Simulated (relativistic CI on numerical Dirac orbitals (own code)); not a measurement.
Electric-dipole lines of Rn XLVII

Computed by Dirac-Coulomb-Breit CI, orbitals from a KLI potential per configuration, model QED, unscaled Slater integrals (own radial code, finite nucleus).

CI space (outside the closed core [Ar] 3d10): 4s2 4p6 4d4, 4s2 4p6 4d3 4f, 4s2 4p5 4d5, 4s 4p6 4d5, 4s 4p6 4d4 4f, 4s2 4p6 4d3 5s, 4s2 4p6 4d3 5d, 4s2 4p6 4d3 5g, 4p6 4d6, 4p5 4d7, 4s2 4p6 4d2 5s2, 4s2 4p6 4d 4f 5s2, 4s 4p6 4d2 4f 5s2, 4s2 4p6 4d 5s2 5d. Double excitations out of closed p, d and f shells are left out; levels of such configurations are missing from the list, as are those of other unlisted configurations, and high levels can miss mixing partners.

```csv
λ vac (Å),Lower,Upper,A (s⁻¹),E lower (cm⁻¹),E upper (cm⁻¹)
38.011,4s2 4p6 4d4 5D_1 [2],4s2 4p6 4d3 4f 3P°_1 [197],1.23e+12,290172,2920993
38.109,4s2 4p6 4d4 5D_1 [2],4s2 4p6 4d3 4f 3P°_2 [196],1.56e+12,290172,2914192
38.143,4s2 4p6 4d4 5D_1 [2],4s2 4p6 4d3 4f 3P°_1 [195],8.28e+11,290172,2911858
38.220,4s2 4p6 4d4 3P_0 [1],4s2 4p6 4d3 4f 3D°_1 [100],5.25e+12,0,2616433
38.305,4s2 4p6 4d4 5D_1 [2],4s2 4p6 4d3 4f 3F°_2 [190],6.05e+11,290172,2900808
38.311,4s2 4p6 4d4 5D_1 [2],4s2 4p6 4d3 4f 5D°_0 [189],4.77e+12,290172,2900400
38.553,4s2 4p6 4d4 5D_1 [2],4s2 4p6 4d3 4f 5P°_1 [184],3.23e+12,290172,2883980
38.565,4s2 4p6 4d4 5D_1 [2],4s2 4p6 4d3 4f 5D°_2 [183],6.97e+11,290172,2883185
38.719,4s2 4p6 4d4 3F_4 [3],4s2 4p6 4d3 4f 3I°_5 [200],3.76e+11,343204,2925948
38.741,4s2 4p6 4d4 3F_4 [3],4s2 4p6 4d3 4f 3F°_4 [198],3.65e+12,343204,2924441
39.054,4s2 4p6 4d4 5D_2 [4],4s2 4p6 4d3 4f 3P°_2 [196],5.90e+11,353666,2914192
39.098,4s2 4p6 4d4 3F_3 [5],4s2 4p6 4d3 4f 3F°_4 [198],7.72e+11,366778,2924441
39.463,4s2 4p6 4d4 3F_3 [5],4s2 4p6 4d3 4f 3F°_2 [190],6.92e+11,366778,2900808
39.739,4s2 4p6 4d4 3F_3 [5],4s2 4p6 4d3 4f 5D°_2 [183],4.18e+11,366778,2883185
40.337,4s2 4p6 4d4 5D_2 [4],4s2 4p6 4d3 4f 3G°_3 [173],2.47e+11,353666,2832806
41.786,4s2 4p6 4d4 5D_1 [2],4s2 4p6 4d3 4f 3P°_2 [123],5.51e+11,290172,2683299
42.604,4s2 4p6 4d4 3F_4 [3],4s2 4p6 4d3 4f 3G°_3 [124],2.83e+11,343204,2690399
42.836,4s2 4p6 4d4 3F_4 [3],4s2 4p6 4d3 4f 3D°_3 [121],2.78e+11,343204,2677711
42.925,4s2 4p6 4d4 5D_2 [4],4s2 4p6 4d3 4f 3P°_2 [123],3.04e+11,353666,2683299
44.235,4s2 4p6 4d4 3H_4 [8],4s2 4p6 4d3 4f 3F°_4 [186],2.60e+11,631878,2892510
44.722,4s2 4p6 4d4 3H_5 [10],4s2 4p6 4d3 4f 3F°_4 [186],5.17e+11,656453,2892510
44.868,4s2 4p6 4d4 3H_5 [10],4s2 4p5 4d5 3G°_5 [185],3.07e+11,656453,2885212
45.171,4s2 4p6 4d4 1I_6 [11],4s2 4p5 4d5 3G°_5 [185],8.55e+11,671414,2885212
46.415,4s2 4p6 4d4 1I_6 [11],4s2 4p6 4d3 4f 3K°_6 [170],2.43e+11,671414,2825874
46.927,4s2 4p6 4d4 1I_6 [11],4s2 4p6 4d3 4f 3K°_7 [163],2.42e+11,671414,2802373
46.957,4s2 4p6 4d4 3F_4 [3],4s2 4p5 4d5 3F°_3 [71],3.95e+11,343204,2472791
46.959,4s2 4p6 4d4 3F_3 [5],4s2 4p6 4d3 4f 3G°_4 [78],1.71e+11,366778,2496280
46.985,4s2 4p6 4d4 3F_3 [5],4s2 4p5 4d5 3D°_2 [77],4.22e+11,366778,2495106
47.584,4s2 4p6 4d4 3F_4 [3],4s2 4p6 4d3 4f 3H°_5 [70],1.94e+11,343204,2444739
47.714,4s2 4p6 4d4 3F_4 [3],4s2 4p5 4d5 3G°_4 [68],1.58e+11,343204,2439042
```

Terms are leading LS components. Brackets give the number of a level in order of energy, since labels repeat. The list gives strong lines, with weight on those to low levels, without lines whose two gauges differ by over a factor of 2.5, among the lowest 200 of 2007 levels, so that lines to higher ones, which can be the strongest, are missing. Levels whose partners in the same complex of configurations lie outside the list can be far off, and so can their lines. Rates are taken at the computed energies, electric ones in the length gauge.

At this charge energies of transitions that change n are usually good to better than 1 %, and those within a shell (Δn = 0) to a few per cent.

LS names give the leading component of a level, which can be under half, so a name can repeat, a term be missing and a line seem to break the LS rules.

Time and hardware: the calculation behind this took 1.3 s on one thread of Arm Neoverse V2. The host was shared with other jobs, which can slow a run.
